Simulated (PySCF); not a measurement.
Mean harmonic wavenumber (cm⁻¹) of eight silicon and germanium compounds: PBE-D3(BJ) beside PBE0-D3(BJ), computed with PySCF for isolated molecules in the bases named; differences from unrounded values. The eight are the first of their class met in an unordered collection, after screening for sound electronic states; none was chosen by its value. Each level has its own optimised geometry.

| molecule | basis | PBE0-D3(BJ) | PBE-D3(BJ) | difference |
|---|---|---|---|---|
| C3H6OSi, SMILES C1=C[SiH2]CO1 | def2-SVP | 1335 | 1286 | -49 |
| CH₇FOSi₂, SMILES OC[SiH2][SiH2]F | def2-SVP | 1166 | 1124 | -41 |
| CH₇ClSi₂, SMILES [SiH2](C[SiH3])Cl | def2-SVP | 1154 | 1118 | -37 |
| CH₈FNSi₂, SMILES [Si@H](F)(N[SiH3])C | def2-SVP | 1205 | 1167 | -39 |
| C3H8ClNSi, SMILES C/N=C/[Si@@H](C)Cl | def2-SVP | 1295 | 1250 | -45 |
| Si(H)2(Br)(OMe) (CH5BrOSi), SMILES O([SiH2]Br)C | def2-SVP | 1280 | 1234 | -46 |
| C₂H₃ClF₂Si, SMILES F/C=C(/F)[SiH2]Cl | def2-SVP | 974 | 935 | -39 |
| Si(H)(F)(OH)(OMe) (CH5FO2Si), SMILES CO[SiH](O)F | def2-SVP | 1263 | 1218 | -45 |

PBE-D3(BJ) lies below PBE0-D3(BJ) in 8 and above it in 0 of the eight; the mean signed difference is -43 and the largest -49 cm⁻¹.
